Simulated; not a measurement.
Results of a calculation; reference values are marked as such.
Th, 90 electrons, occupied as [Rn] 6d2 7s2.

Level of theory: Dirac Kohn-Sham, revPBE, spin-unpolarised, spherical densities, finite nucleus; open shells fill j = l - 1/2 first; Fermi nuclear charge, rms radius 5.7848 fm (a radial shooting solver on a logarithmic mesh with Libxc functionals).

Energy parts (hartree):
part                       energy
total                 -26522.6245
kinetic                32073.1450
electron-nucleus      -68065.3383
Hartree                 9929.3785
exchange-correlation    -459.8097

Orbitals (lengths in bohr, moments of r in powers of bohr; <r^-3> diverges for s and p1/2):
\begin{tabular}{lrrr}
orbital & occ. & eigenvalue (hartree) & <r^-3> \\ \hline
1s1/2 & 2 & -4030.158 & - \\
2s1/2 & 2 & -746.5747 & - \\
2p1/2 & 2 & -720.0056 & - \\
2p3/2 & 4 & -593.8677 & 32620 \\
3s1/2 & 2 & -187.0710 & - \\
3p1/2 & 2 & -174.8585 & - \\
3p3/2 & 4 & -145.9694 & 8014 \\
3d3/2 & 4 & -126.2400 & 1422 \\
3d5/2 & 6 & -120.3104 & 1108 \\
4s1/2 & 2 & -47.01296 & - \\
4p1/2 & 2 & -41.52130 & - \\
4p3/2 & 4 & -34.07683 & 2086 \\
4d3/2 & 4 & -25.22212 & 345.1 \\
4d5/2 & 6 & -23.84472 & 261.9 \\
4f5/2 & 6 & -12.23219 & 63.48 \\
4f7/2 & 8 & -11.88105 & 59.57 \\
5s1/2 & 2 & -10.33447 & - \\
5p1/2 & 2 & -8.24070 & - \\
5p3/2 & 4 & -6.53692 & 475.7 \\
5d3/2 & 4 & -3.46113 & 63.98 \\
5d5/2 & 6 & -3.21012 & 47.96 \\
6s1/2 & 2 & -1.66297 & - \\
6p1/2 & 2 & -1.06051 & - \\
6p3/2 & 4 & -0.77435 & 77.25 \\
7s1/2 & 2 & -0.15726 & - \\
6d3/2 & 2 & -0.11857 & 4.972 \\
6d5/2 & 0 & -0.09979 & 3.495 \\
7p1/2 & 0 & -0.05961 & - \\
7p3/2 & 0 & -0.03896 & 5.287 \\
\end{tabular}

The highest occupied level is 6d3/2 at -3.226 eV. The electron density at the nucleus is 5.22e+06 e/bohr^3. The density falls to 0.001 e/bohr^3 at r = 5.45 bohr. Summed over all electrons, <r^2> = 109.8 bohr^2, which gives a Langevin (diamagnetic) susceptibility term of -87 x 10^-6 cm^3/mol.

The calculation behind this took 0.22 s on one thread (processor not recorded).
